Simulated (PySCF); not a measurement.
## Unknowns

PySCF 2.14.0 with density-fitted response routines calculation with couplings computed with B3LYP/pcJ-1, shieldings: GIAO PBE0/pcSseg-1 and GFN2-xTB geometry; gas phase, single conformer, fast rotation and ring inversion assumed for equivalent nuclei, no relativistic terms.

Scale: TMS for 1H and 13C (reference shieldings calculated alike). Multiplet labels drop J under 1 Hz and among equivalent protons, and merge close values. Unscaled 3J(H,H) run several per cent high. Splittings of carbon signals by F and P are missing where no couplings were computed. Where no couplings were computed, multiplicities follow the n + 1 count of equivalent neighbours, and m marks all less simple cases (inequivalent or close neighbours, rings, F or P nearby). Shifts are as computed. Against solution values, carbons near 30 ppm lie about +3 ppm off and those near 130 ppm about +5 ppm (rms about the fit 2.1 ppm; single classes can miss by 10 ppm). Of 1328 compounds with measured shifts, 309 miss one by over three times the rms of a fit or turn the order of signals round; such compounds aren't used in these exercises. Signals without a measured value on file couldn't be tested in this way; 1H shifts scatter by 0.2 ppm about their fit, and single ones miss by 0.5 ppm.

**Question.** C5H8FNSi. 1H NMR (400 MHz, computed): δ 6.29 (m, 1H), 6.07 (m, 1H), 5.86 (m, 1H), 5.12 (q, 2H), 0.53 (t, 3H). 13C{1H} NMR (computed): δ 160.5, 117.3, 114.1, 94.2, -2.6. What is it?

**Answer.** `C[SiH2]n1cccc1F`. Rings plus π bonds: 3 (1 ring in the answer). 5 carbon signals for 5 carbons: no two carbons are equivalent. Carbon types of the structure: 1 × C, 3 × CH, 1 × CH3, leaving 2 H on heteroatoms. δC 160.5: aromatic carbon bearing fluorine; σ withdrawal by the attached heteroatom moves it downfield of the ring CH carbons. δC 117.3: aromatic CH next to a ring nitrogen. δC 114.1, 94.2: aromatic CH. δH 6.29, 5.86: hydrogen on an aromatic CH.

The data come from this structure; uniqueness wasn't tested.

**Question.** C2H3NO. 1H NMR (500 MHz, computed): δ 9.31 (dd, J = 2.9, 1.9 Hz, 1H), 7.67 (dd, J = 17.7, 2.9 Hz, 1H), 7.38 (dd, J = 17.7, 1.9 Hz, 1H). 13C{1H} NMR (computed): δ 165.1, 146.4. Identify the compound.

**Answer.** SMILES C(N=C)=O. Rings plus π bonds: 2 (no ring in the answer). 2 carbon signals for 2 carbons: no two carbons are equivalent. Carbon types of the structure: 1 × CH, 1 × CH2, which accounts for all hydrogens. δC 165.1: amide carbonyl carbon; lone-pair donation from the attached heteroatom keeps it upfield of a ketone carbonyl. δC 146.4: C=N carbon. δH 9.31: hydrogen on an amide carbonyl carbon. δH 7.67, 7.38: hydrogen on a C=N carbon. The protons at 7.38 and 7.67 share a coupling of 17.7 Hz (geminal).

Wall time of the runs: B3LYP/pcJ-1 indirect spin-spin coupling (7 atoms), 9.2 s; PBE0/pcSseg-1 NMR shielding (2 runs, 7 to 16 atoms), 3.9 to 25 s each. They ran on one thread of Arm Neoverse V1 (where recorded). Each time covers all that its run computed. Some hosts were shared with other jobs, which can slow a run.
